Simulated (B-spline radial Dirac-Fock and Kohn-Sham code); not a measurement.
**Relativistic shifts of the levels of Sg⁷²⁺**

System: seaborgium as Sg⁷²⁺, configuration [Ar] 3d10 4s2 4p4 (predicted ground configuration).

Both columns are ΔSCF binding energies of the configuration average from a B-spline atomic structure program: non-relativistic Hartree-Fock with a point nucleus, and Dirac-Fock with a finite nucleus and the Coulomb interaction alone, averaged over the two j levels with weights 2j+1.

```csv
shell,Hartree-Fock (eV),Dirac-Fock (eV),shift (eV),shift (%)
1s,140333.2,170922.4,+30589.22,+21.80
2s,29097.3,37898.9,+8801.60,+30.25
3s,10956.0,13426.3,+2470.30,+22.55
3d,10031.5,10093.1,+61.61,+0.61
4s,5580.1,6496.3,+916.14,+16.42
4p,5425.2,5828.7,+403.47,+7.44
```

Relativity binds 1s, 2s, 3s, 3d, 4s, 4p more strongly, among those listed most of all 2s in relative terms.

Values without a named source are computed, but for edge energies of neutral atoms, which are taken from tables.
